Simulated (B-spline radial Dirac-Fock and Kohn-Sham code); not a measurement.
**3p3/2 emission of Ac⁷⁺**

System: the Ac⁷⁺ ion, [Xe] 4f14 5d10 6s2 6p2.

The computed values come from a radial finite-basis atomic code: independent-particle radiative and Coulomb Auger rates from relativistic LDA hole-state orbitals, with Dirac-Fock energies.

```tsv
line	multipole	energy (eV)	rate (s⁻¹)	share (%)
M3-M4	E1	550.8	2.29e+11	0.132
M3-M5	E1	701.3	4.52e+12	2.61
M3-N1	E1	2647.0	2.61e+13	15.0
M3-N2	E2	2802.0	8.43e+10	0.0487
M3-N3	E2	2993.3	7.08e+10	0.0409
M3-N4	E1	3242.3	1.28e+13	7.38
Mγ	E1	3277.8	9.68e+13	55.9
M3-N6	E2	3606.5	2.14e+11	0.124
M3-N7	E2	3615.1	1.27e+12	0.733
M3-O1	E1	3646.0	6.45e+12	3.73
M3-O4	E1	3841.6	2.64e+12	1.53
M3-O5	E1	3847.9	2.05e+13	11.8
M3-P1	E1	3895.3	1.54e+12	0.889
```

The listed lines hold 100.0 % of the radiative rate. The radiative width is 0.114 eV in the length form and 0.113 eV in the velocity form; the two differ because the transition energies are not eigenvalue differences of the potential that gave the orbitals.
